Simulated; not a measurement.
Total energies of AlCl2(OMe) (CH₃AlCl₂O) from the program at PBE-D4/def2-TZVPD, gas phase (1 Eh = 27.2114 eV = 2625.5 kJ/mol). The reference geometry is relaxed at r2SCAN-D4/def2-SVP.

| state | geometry | energy (Eh) |
| --- | --- | --- |
| charge 0 singlet | reference | -1277.59500 |
| charge -1 doublet | reference | -1277.59868 |
| free Al atom (doublet) | – | -242.22767 |
| free Cl atom (doublet) | – | -459.95933 |
| free O atom (triplet) | – | -75.01069 |
| free C atom (triplet) | – | -37.79605 |
| free H atom (doublet) | – | -0.49962 |

(1) Work out the vertical electron affinity, to the doublet.

(2) What is the binding energy per atom against free atoms?

(1) E(charge 0 singlet) − E(charge -1 doublet) = -1277.59500 − (-1277.59868) = 0.00368 Eh = 0.10 eV.

(2) Atoms: 1 × (-242.22767) + 2 × (-459.95933) + 1 × (-75.01069) + 1 × (-37.79605) + 3 × (-0.49962) = -1276.45193 Eh. Binding: -1276.45193 − (-1277.59500) = 1.14307 Eh = 31.10 eV, or 3.89 eV for each of 8 atoms (no zero-point energy, no counterpoise term).

At PBE-D4/def2-TZVPD the highest occupied level of the charge -1 doublet lies above zero (up to 1.71 eV). Energy differences disagree on whether the electron is bound (positive means bound): 0.10 eV (vertical, to the charge 0 singlet, at PBE-D4/def2-TZVPD), but -0.08 eV at r2SCAN-D4/def2-TZVPD.

Of two timed runs behind this (PBE-D4/def2-TZVPD single point; inputs of 8 atoms), the shorter needed 2.3 s of wall time and the longer 4.8 s, on 4 threads of Arm Neoverse V2. Launch command: `dft run in.yaml --threads 4 --pin off --events-out ev --progress --plain --max-ram 3916MiB`. The hosts were shared, so the times are rough. The program was a development build.
